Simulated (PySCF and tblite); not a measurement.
C9H18, numbered as in [CH3:1][C:2]([CH3:3])([CH3:4])[CH:5]1[CH2:6][CH2:7][CH2:8][CH2:9]1.

Geometries GFN2-xTB; weights from CAM-B3LYP-D3(BJ)/pcSseg-1 (IEF-PCM, chloroform) energies and GFN2-xTB thermal corrections, with symmetry numbers and mirror pairs. Conformers within 3 kcal/mol (GFN2-xTB free energy) were kept, 5 at most. GIAO shieldings: CAM-B3LYP/pcSseg-1 (IEF-PCM, chloroform). Shifts are against TMS (¹H), TMS (¹³C) at the same level. Run with PySCF (density fitting) and tblite.

Torsions listed: C1–C2–C5–C6. The 5-ring runs over atoms 5–6–7–8–9. Of a mirror pair one member is shown.

| conformer | shape | weight % | dipole D |
| --- | --- | --- | --- |
| 1 | 5-ring envelope (ring torsions 40, -41, 27, -2, -24°); -56° | 98.3 | 0.03 |
| 2 | 5-ring envelope (ring torsions -20, 0, 20, -32, 32°); -62° | 1.7 | 0.06 |

How do the computed shifts compare with measured ones?


```json
{"nucleus": "¹³C", "signal": "C5", "leading conformer": "52.6", "average": "52.7", "measured": "50.3", "medium": "not stated per compound (mostly CDCl3 or CCl4)"}
{"nucleus": "¹³C", "signal": "C6/C9", "leading conformer": "31.3", "average": "31.3", "measured": "26.5", "medium": "not stated per compound (mostly CDCl3 or CCl4)"}
{"nucleus": "¹³C", "signal": "C7/C8", "leading conformer": "31.7", "average": "31.7", "measured": "25.1", "medium": "not stated per compound (mostly CDCl3 or CCl4)"}
```

Measured values: Pretsch, Buehlmann, Badertscher, Structure Determination of Organic Compounds, 4th ed. (2009). Mean difference for ¹³C: 4.60 ppm, scatter 1.72 ppm. The computed shifts are unscaled and lack vibrational corrections.

Timing: the calculation behind this (27 atoms in its input) took 2.4 min of wall time on one thread of Arm Neoverse V2. The host was shared, so the time is rough.
